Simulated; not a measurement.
Consider the substitution at a C–C bond: `CC[NH][GeH3]` + H₂S → `SC[NH][GeH3]` + CH₄.

Calculated with an electronic-structure code (gas phase, PBE0-D4/def2-TZVP geometries, no zero-point term in ΔE). CCSD(T)/CBS is the MP2 limit (def2-TZVPP, def2-QZVPP) plus CCSD(T) − MP2 in def2-TZVPP, frozen cores. This one scheme is used for every species. DFT in def2-TZVPP. B3LYP here is the variant with VWN-RPA as its local correlation; programs differ in this. For Ge outer-core shells are correlated without core-valence functions, which leaves a few kJ/mol of doubt a bond. Scalar relativity is left out up to krypton. One conformer a species, not always the lowest.

```csv
level,ΔE (kcal/mol),difference from CCSD(T)/CBS
r2SCAN-D4,-2.3,-1.5
PBE0-D4,-1.7,-0.9
ωB97X-V,-0.8,0.0
B2PLYP,-1.2,-0.4
PBE,-2.4,-1.6
r2SCAN,-2.2,-1.4
PBE0,-1.3,-0.5
B3LYP,-1.3,-0.5
SCS-MP2/def2-TZVPP,-0.5,0.3
CCSD/def2-TZVPP,0.5,1.3
CCSD(T)/def2-TZVPP,-0.3,0.5
HF/def2-QZVPP,1.4,2.2
MP2/def2-QZVPP,-1.3,-0.5
SCS-MP2/def2-QZVPP,-0.8,0.0
HF/CBS(def2),1.4,2.2
CCSD/CBS(def2),0.0,0.8
CCSD(T)/CBS,-0.8,0
```

Largest T1 diagnostic among the species: 0.011.

In def2-TZVPP, CCSD(T) changes the Hartree–Fock value by −1.6 kcal/mol (the triples alone add −0.8 kcal/mol) and MP2 changes it by −2.4 kcal/mol. The D4 term adds −1.0 kcal/mol with B3LYP and −0.5 kcal/mol with PBE0; it sums over pairs of atoms, weighted by their polarisabilities, and B3LYP, whose exchange is more repulsive, gets the larger term.

CCSD(T)/CBS has its own doubt, a few kJ/mol and more with outer-core shells, so smaller differences from it don't rank the levels.

Wall times of runs on species here (3 to 13 atoms): PBE0-D4/def2-TZVPP single point (4 runs), 0.25 to 4.8 s each on 2 to 4 threads; MP2/def2-QZVPP single point (2 runs), 6.5 to 20 s each on 2 to 4 threads, plus one NVIDIA H100 GPU for one of the runs. They ran on AMD EPYC 7R13 or Arm Neoverse V2 (where recorded). Some hosts and some GPUs were shared with other jobs. The program was a development build.
